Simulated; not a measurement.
All-electron atom: Cm4+ in [Rn] 5f5.5 6f0.5 (fractional occupations, a model configuration). Method: scalar-relativistic Kohn-Sham, PBE, spin-polarised, spherical densities, finite nucleus; open shells are filled with parallel spins first (spin-orbit coupling, left out, can overturn this in heavy ions); Fermi nuclear charge, rms radius 5.8153 fm; computed with a radial shooting solver on a logarithmic mesh with Libxc functionals.

Normalised radial functions P(r) = r R(r), r in bohr:

```
   r/bohr * 6p up, o 6p down (the largest magnitude, 0.947, reaches the edge; | marks zero, & curves that meet)
 0.001371                             &
 0.001609                             &
 0.001888                             &
 0.002215                             &
   0.0026                             &
 0.003027                             &
 0.003552                             |&
 0.004168                             |&
 0.004891                             |&
  0.00574                             |&
 0.006736                             |&
 0.007904                             | &
 0.009276                             | &
  0.01089                             |  &
  0.01277                             |  &
  0.01499                             |   &
  0.01759                             |   &
  0.02064                             |    &
  0.02423                             |    &
  0.02843                             |    &
  0.03336                             |    &
  0.03915                             |   &
  0.04594                             |  &
  0.05392                             |&
  0.06327                           & |
  0.07425                         &   |
  0.08644                       &     |
   0.1014                      &      |
    0.119                       &     |
   0.1397                         &   |
   0.1639                             |&
   0.1924                             |     &
   0.2258                             |        &
   0.2649                             |         &
   0.3109                             |     o*
   0.3648                             &
   0.4281                     &       |
   0.5024               *o            |
   0.5896              *o             |
   0.6919                   *o        |
   0.8119                             &
   0.9528                             |          &
    1.118                             |                    &
    1.312                             |                         o*
     1.54                             |                          &
    1.807                             |                      &
    2.121                             |                &
    2.469                             |          *o
    2.897                             |     &
      3.4                             |  &
     3.99                             |&
    4.682                             &
    5.494                             &
    6.447                             &
    7.566                             &
    8.879                             &
    10.42                             &
    12.23                             &
```

6p up: eigenvalue -67.608 eV, 4 radial nodes at r = 0.0562, 0.159, 0.364, 0.813 bohr, <r> = 1.58 bohr, 90 % of the charge inside 2.24 bohr. 6p down: eigenvalue -65.175 eV, 4 radial nodes at r = 0.0562, 0.159, 0.364, 0.812 bohr, <r> = 1.59 bohr, 90 % of the charge inside 2.27 bohr.

The run behind this took 0.29 s (wall time) on one thread (processor not recorded).
